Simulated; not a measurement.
Results of a calculation; reference values are marked as such.
Mn IV, configuration [Ne] 3s1.75 3p6 3d4 4d0.25 (fractional occupations, a model configuration).

Level of theory: Dirac Kohn-Sham, PBEsol, spin-unpolarised, spherical densities, point nucleus; open shells fill j = l - 1/2 first (a radial shooting solver on a logarithmic mesh with Libxc functionals).

Energy parts (Ry):
| part | energy |
|---|---|
| total | -2308.25683 |
| kinetic | 2337.76651 |
| electron-nucleus | -5454.43287 |
| Hartree | 907.77454 |
| exchange-correlation | -99.36502 |

Orbitals (lengths in bohr, moments of r in powers of bohr; <r^-3> diverges for s and p1/2):
orbital,occ.,eigenvalue (Ry),<r^-3>,<r^2>,<r^4>,<r>
1s1/2,2,-474.9812,-,0.004995,0.00006416,0.06094
2s1/2,2,-57.60055,-,0.09231,0.01491,0.2795
2p1/2,2,-49.78402,-,0.07405,0.01122,0.2452
2p3/2,4,-49.01843,408.7,0.07571,0.01168,0.2481
3s1/2,1.75,-9.16270,-,0.8161,1.065,0.8419
3p1/2,2,-6.91391,-,0.9067,1.404,0.8793
3p3/2,4,-6.81669,52.25,0.9235,1.456,0.8875
3d3/2,4,-3.23877,4.984,1.300,3.676,1.021
3d5/2,0,-3.22801,4.910,1.307,3.717,1.024
4s1/2,0,-2.29175,-,6.057,54.65,2.317
4p1/2,0,-1.79754,-,7.914,94.50,2.643
4p3/2,0,-1.78556,6.469,8.019,96.89,2.661
4d3/2,0.25,-1.11918,0.5581,14.75,329.2,3.598
4d5/2,0,-1.11798,0.5520,14.79,330.7,3.602

The highest occupied level is 4d3/2 at -15.227 eV. The configuration is held as typed, so some empty levels lie below it. Summed over all electrons, <r^2> = 16.47 bohr^2, which gives a Langevin (diamagnetic) susceptibility term of -13 x 10^-6 cm^3/mol.

Time and hardware: the run behind this took 5.7 s of wall time on one thread (processor not recorded).
